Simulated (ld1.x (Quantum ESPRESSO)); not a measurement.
americium (Am): one change to a TM potential, before and after

```
Element                 : americium (Am)
Generator               : ld1.x (Quantum ESPRESSO) 7.5
Type                    : norm-conserving Troullier–Martins (Kleinman–Bylander form)
Functional              : PBE
Relativity              : scalar-relativistic
Frozen core             : [Rn] 5f6
Valence charge          : 3
Reference configuration : 6d1 7s1 7p0 (charge +1)
Partial waves           : 7p (bound, empty): rc 4.20 bohr; 6d (bound): rc 2.15 bohr; 7s (bound): rc 3.25 bohr
Local potential         : the s channel
Core correction         : Bessel-smoothed model core inside 1.50 bohr
```

All-electron outer shells of the reference configuration (PBE, scalar-relativistic, ld1.x):

```tsv
shell	level (eV)	outermost node (bohr)	outermost maximum (bohr)
5f	-12.33	0.41	0.95
7s	-9.74	1.63	3.15
6d	-7.87	1.00	2.22
7p	-5.45	2.06	4.30
```

Change: wave 7s (bound): rc 3.25 bohr becomes 7s (bound): rc 4.22 bohr.

Cutoffs: the cutoffs (Ry, on a coarse ladder) from which the occupation-weighted sum of valence levels, in a spherical-Bessel basis at the reference potential, stays within 10 and 1 mRy of its value at 400 Ry; they do not see the model core or the augmentation charge, which bear on the density cutoff. Errors are all-electron minus pseudo energies relative to the spin-unpolarised reference configuration.

**Question.** How do hardness, ghosts and transferability respond?

**Answer.** The potential gets neither clearly harder nor softer (10 Ry and 18 Ry → 10 Ry and 18 Ry); of the 7 tests that both files solve, the error grows in 3 and shrinks in 4 by more than 15 % and 0.3 meV (median size 27.8 → 39.1 meV); neither file shows a bound ghost.

```tsv
quantity	base	changed
cutoff, loose	10 Ry	10 Ry
cutoff, tight	18 Ry	18 Ry
bound ghosts	none	none
error for 6d1 7s2 7p0, meV [ΔE -7.03 eV]	-10	-6.7
error for 6d1 7s0 7p0, meV [ΔE 12.64 eV]	-50	-69
error for 6d1 7s1.5 7p0, meV [ΔE -4.18 eV]	-2.6	-2.2
error for 6d1 7s0 7p1, meV [ΔE 4.36 eV]	-28	-45
error for 6d1.5 7s1.5 7p0, meV [ΔE -5.84 eV]	-27	-20
error for 6d1 7s0 7p2, meV [ΔE 0.11 eV]	-30	-48
error for 6d2 7s1 7p0, meV [ΔE -4.62 eV]	-56	-39
```

Cost: two timed runs behind this took 2.4 s of wall time each, on one thread (processor not recorded).
